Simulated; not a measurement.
Os10+, 66 electrons, occupied as [Kr] 4d10 4f14 5s1 5p5 (not the ground configuration). Calculated with a radial shooting solver on a logarithmic mesh with Libxc functionals: scalar-relativistic Kohn-Sham, PBE, spin-polarised, spherical densities, finite nucleus; open shells are filled with parallel spins first (spin-orbit coupling, left out, can overturn this in heavy ions); Fermi nuclear charge, rms radius 5.4126 fm.

Radial electron density D(r) = 4 pi r^2 rho(r):

```
   r/bohr * D(r) (the largest magnitude, 140, reaches the edge; | marks zero)
0.0009966 |  *
 0.001308 |    *
 0.001703 |      *
 0.002236 |          *
 0.002935 |              *
 0.003852 |                    *
 0.005056 |                          *
 0.006637 |                                 *
 0.008642 |                                      *
  0.01134 |                                        *
  0.01489 |                                       *
  0.01954 |                                    *
  0.02565 |                                    *
  0.03367 |                                          *
   0.0442 |                                                   *
  0.05755 |                                                      *
  0.07554 |                                               *
  0.09915 |                                          *
   0.1301 |                                               *
   0.1708 |                                                *
   0.2242 |                                 *
    0.292 |                          *
   0.3832 |                               *
    0.503 |                         *
   0.6603 |             *
   0.8667 |      *
    1.138 |   *
    1.481 |*
    1.944 *
    2.552 *
     3.35 *
```

D(r) has 4 maxima, at r = 0.0119, 0.0549, 0.153, 0.402 bohr, and minima at 0.0229, 0.0984, 0.283 bohr, inside which lie 1.89, 11.04, 29.92 electrons.

Time and hardware: the run behind this took 0.33 s of wall time on one thread (processor not recorded).
